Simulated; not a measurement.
Ionisation of neutral plutonium, [Rn] 5f6 7s2, to [Rn] 5f6 7s1 as the strength of local exchange is varied. All-electron calculation, scalar-relativistic Kohn-Sham, Slater X-alpha exchange (alpha = 2/3 is LDA exchange), no correlation, spin-polarised, spherical densities, point nucleus; open shells are filled with parallel spins first (spin-orbit coupling, left out, can overturn this in heavy ions). Program: a radial shooting solver on a logarithmic mesh with Libxc functionals.

alpha  E(Pu) (hartree)  exchange (hartree)  IE (eV)  -e of the level emptied (eV)  <r> of it (bohr)
0.667      -29546.8451           -466.7536    4.934                    2.864 (7s)             4.390
0.769      -29618.9171           -539.5150    5.343                    3.293 (7s)             4.274
0.852      -29677.7004           -598.9878    5.699                    3.669 (7s)             4.179
0.944      -29743.0003           -665.1871    6.115                    4.111 (7s)             4.077
0.955      -29750.8179           -673.1217    6.166                    4.165 (7s)             4.065
0.984      -29771.4382           -694.0602    6.302                    4.310 (7s)             4.034

NIST Atomic Spectra Database: 6.026 eV (measured). The Delta-SCF value meets it near alpha = 0.92. Open shells are spherical and high-spin; term and fine-structure splittings are not resolved. Spin-orbit splitting is averaged out at the scalar-relativistic level.

Time and hardware: 12 timed runs behind this needed 0.34 to 0.39 s of wall time each (median 0.36 s), on one thread (processor not recorded).
